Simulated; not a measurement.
Values are calculated unless marked as measured or tabulated.
Rb V, configuration [Ar] 3d10 4s2 4p3. Level of theory: scalar-relativistic Kohn-Sham, HCTH/407, spin-polarised, spherical densities, point nucleus; open shells are filled with parallel spins first (spin-orbit coupling, left out, can overturn this in heavy ions) (a radial shooting solver on a logarithmic mesh with Libxc functionals).

Unscreened Slater integrals over Kohn-Sham orbitals (cm^-1). They are taken over the spin-up orbitals.

integral    value
F0(4p,4p)  131860
F2(4p,4p)   70608
F0(4p,4s)  138140
G1(4p,4s)   94388
F0(4p,3d)  169180
F2(4p,3d)   39053
G1(4p,3d)   13183
G3(4p,3d)   12449
F0(4p,3p)  169290
F2(4p,3p)   38600
G0(4p,3p)  9935.5
G2(4p,3p)   11683
F0(4s,4s)  145670
F0(4s,3d)  184210
G2(4s,3d)   16157
F0(4s,3p)  184380
G1(4s,3p)   13940
F0(3d,3d)  385040
F2(3d,3d)  186340
F4(3d,3d)  117660
F0(3d,3p)  381770
F2(3d,3p)  183930
G1(3d,3p)  219910
G3(3d,3p)  137530
F0(3p,3p)  382810
F2(3p,3p)  192290

Derived for the open shells (J is the average intra-shell exchange parameter used in DFT+U). 4p: J = F2/5 = 14120 cm^-1.

Run time: the calculation behind this took 0.2 s (wall time) on one thread (processor not recorded).
